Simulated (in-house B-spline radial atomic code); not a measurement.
**Solving the quasi-particle equation for 7s down of the meitnerium ion Mt²⁺**

Configuration [Rn] 5f14 6d5 7s2, highest spin, start HSE06; correlation leaves out the 6 deepest shells. Computed with a B-spline radial code for spherical atoms: all electrons, scalar-relativistic (spin-free one-electron X2C), finite nucleus, each spin shell either full or empty, empty states to l = 9 with an (l + 1/2)⁻⁴ tail; G0W0 by contour deformation at full frequency.

The configuration is carried over from the isoelectronic series.

At the mean-field level ε = -24.48 eV the matrix elements are Σx = -14.372 eV, v_xc = -12.922 eV and Σc(ε) = -2.786 eV, and the slope of the correlation self-energy is dΣc/dω = -0.1373. The quasi-particle energy solves E = ε + Σx − v_xc + Σc(E).

(1) What does the linearised equation give?

(2) How does that compare with the full solution and with static screening?

## Answers

(1) Z = 1/(1 − dΣc/dω) = 1/1.1373 = 0.8793. The first-order shift is Σx − v_xc + Σc(ε) = -14.372 − (-12.922) + (-2.786) = -4.236 eV, so E ≈ ε + Z × shift = -24.48 + 0.8793 × (-4.236) = -28.205 eV.

(2) Solving the equation at full frequency dependence gives E = -28.340 eV, where Σc = -2.410 eV and the weight is 0.928; the linearised value is off by 135 meV. Leaving Z out would give -28.716 eV. Static COHSEX puts -4.975 eV in place of Σc and gives -30.905 eV, 2.56 eV deeper.

The calculation behind this took 35 s of wall time on one thread of Arm Neoverse N1. The host was shared, so the time is rough.
